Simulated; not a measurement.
Q: The mean radii <r> (bohr) of the occupied orbitals of an atom or ion are listed with their occupations. Method: scalar-relativistic Kohn-Sham, SCAN, spin-polarised, spherical densities, finite nucleus; meta-GGA in the generalised Kohn-Sham scheme; Fermi nuclear charge, rms radius of each element as measured or else 0.836 A^(1/3) + 0.57 fm; computed with a radial shooting solver on a logarithmic mesh with Libxc functionals.

| orbital | occ. | <r> |
|---|---|---|
| 1s up | 1 | 0.01344 |
| 1s down | 1 | 0.01344 |
| 2s up | 1 | 0.05627 |
| 2s down | 1 | 0.05627 |
| 2p up | 3 | 0.05254 |
| 2p down | 3 | 0.05254 |
| 3s up | 1 | 0.1429 |
| 3s down | 1 | 0.1429 |
| 3p up | 3 | 0.1463 |
| 3p down | 3 | 0.1463 |
| 3d up | 5 | 0.1325 |
| 3d down | 5 | 0.1324 |
| 4s up | 1 | 0.2821 |
| 4s down | 1 | 0.2819 |
| 4p up | 1 | 0.2938 |

Name the element and its charge. Open shells, if any, are filled with parallel spins first.

A: Z = 93, neptunium, charge +62: Np62+ in [Ar] 3d10 4s2 4p1. The 1s radius gives Z: for a bare nucleus <r> = (2 gamma + 1)/(2Z) with gamma = sqrt(1 - (Z/c)^2), 0.01327 bohr for Z = 93, and screening makes it slightly larger (0.01344 here). The occupations add up to 31, and the charge is Z minus that.

Timing: the calculation behind this needed 0.37 s (wall time) on one thread (processor not recorded).
